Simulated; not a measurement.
Db3+, configuration [Rn] 5f14 6d1 7d1 (not the ground configuration). Method: scalar-relativistic Kohn-Sham, PBE, spin-polarised, spherical densities, finite nucleus; open shells are filled with parallel spins first (spin-orbit coupling, left out, can overturn this in heavy ions); Fermi nuclear charge, rms radius 5.96 fm (estimated from 0.836 A^(1/3) + 0.57 fm); computed with a radial shooting solver on a logarithmic mesh with Libxc functionals.

X-ray form factor f0, the Fourier transform of the density (f0(0) = 102):

sin(theta)/lambda (1/angstrom),f0 (electrons)
0.05,100.822
0.1,97.969
0.15,94.317
0.2,90.092
0.25,85.445
0.3,80.670
0.4,71.691
0.5,64.061
0.6,57.769
0.8,48.211
1,41.329
1.25,34.978
1.5,29.994
2,22.150

Time and hardware: the run behind this needed 0.32 s (wall time) on one thread (processor not recorded).
